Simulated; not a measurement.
Values are calculated unless marked as measured or tabulated.
All-electron atom: In II in [Kr] 4d10 5s2. Level of theory: scalar-relativistic Kohn-Sham, PBE, spin-polarised, spherical densities, finite nucleus; Fermi nuclear charge, rms radius 4.6156 fm (a radial shooting solver on a logarithmic mesh with Libxc functionals).

Normalised radial functions P(r) = r R(r), r in bohr:

r,4d
0.001182,0.0000
0.001589,0.0000
0.002137,0.0000
0.00285,0.0000
0.003831,0.0001
0.005151,0.0002
0.006925,0.0004
0.009237,0.0009
0.01242,0.0021
0.0167,0.0047
0.02227,0.0100
0.02994,0.0213
0.04025,0.0437
0.05369,0.0837
0.07218,0.1533
0.09705,0.2576
0.1305,0.3858
0.174,0.4912
0.234,0.4985
0.3146,0.3139
0.4195,-0.0689
0.5641,-0.5551
0.7584,-0.9155
1.011,-0.9818
1.36,-0.7878
1.828,-0.4931
2.458,-0.2403
3.279,-0.0892
4.408,-0.0218
5.926,-0.0031
7.904,-0.0002
10.63,0.0000

4d: eigenvalue -26.074 eV, 1 radial node at r = 0.401 bohr, <r> = 1.18 bohr, 90 % of the charge inside 1.85 bohr.

The calculation behind this took 0.24 s of wall time on one thread (processor not recorded).
